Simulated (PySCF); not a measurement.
`B[C@@H]1[C@H]2C[C@H](F)[C@@H]12`, C5H8BF

Molfile (atoms numbered from 1):
```
C5H8BF
     RDKit          3D

 15 16  0  0  0  0  0  0  0  0999 V2000
    2.3018   -0.2777    0.1661 B   0  0  0  0  0  0  0  0  0  0  0  0
    0.8375   -0.0160    0.5373 C   0  0  2  0  0  0  0  0  0  0  0  0
   -0.1927   -0.9043   -0.1547 C   0  0  1  0  0  0  0  0  0  0  0  0
   -1.5712   -0.6086    0.4303 C   0  0  0  0  0  0  0  0  0  0  0  0
   -1.4045    0.8634   -0.0038 C   0  0  2  0  0  0  0  0  0  0  0  0
   -2.3068    1.2164   -0.9705 F   0  0  0  0  0  0  0  0  0  0  0  0
   -0.0412    0.5164   -0.5880 C   0  0  1  0  0  0  0  0  0  0  0  0
    2.5668   -0.6573   -0.9537 H   0  0  0  0  0  0  0  0  0  0  0  0
    3.1974   -0.1209    0.9624 H   0  0  0  0  0  0  0  0  0  0  0  0
    0.5907    0.3173    1.5535 H   0  0  0  0  0  0  0  0  0  0  0  0
    0.1037   -1.8179   -0.6743 H   0  0  0  0  0  0  0  0  0  0  0  0
   -2.3872   -1.0536   -0.1558 H   0  0  0  0  0  0  0  0  0  0  0  0
   -1.7201   -0.8254    1.4996 H   0  0  0  0  0  0  0  0  0  0  0  0
   -1.4235    1.6390    0.7812 H   0  0  0  0  0  0  0  0  0  0  0  0
    0.3694    0.9384   -1.5078 H   0  0  0  0  0  0  0  0  0  0  0  0
  1  2  1  0
  2  3  1  0
  3  4  1  0
  4  5  1  0
  5  6  1  0
  5  7  1  0
  7  2  1  0
  7  3  1  0
  1  8  1  0
  1  9  1  0
  2 10  1  1
  3 11  1  6
  4 12  1  0
  4 13  1  0
  5 14  1  1
  7 15  1  6
M  END
```

Computed with TDDFT CAM-B3LYP/def2-SVPD circular dichroism and optical rotation, one conformer, gas phase in PySCF. Geometry: PBE0-D3(BJ)/def2-SVP.

Stereocentres: C2 R, C3 R, C5 S, C7 S.

(1) Give the optical rotatory dispersion at 633, 589.3, 546, 436, 405, 365, 355 nm.

## Answers

(1) [α] in deg dm⁻¹ (g/mL)⁻¹:
```csv
λ (nm),origin-invariant length gauge,modified velocity gauge,length gauge (centre of mass),isotropic polarisability (au)
633,-1.9,+3.1,-1.2,71.2
589.3,-2.4,+3.5,-1.6,71.4
546,-3.1,+3.9,-2.1,71.7
436,-7.2,+4.4,-5.6,73.1
405,-9.9,+3.8,-8.1,73.7
365,-16.5,+1.2,-14.3,74.9
355,-19.1,-0.1,-16.9,75.2
```

Where the gauges differ in sign the basis doesn't settle the rotation.

The first excitation lies at 5.65 eV (220 nm) with R = -0.8 × 10⁻⁴⁰ esu² cm² (velocity form).

Cost: the PySCF run behind this (15 atoms in its input) took 74 s (wall time) on one thread of Arm Neoverse V1, with a peak memory of 0.92 GiB. The host was shared with other jobs.
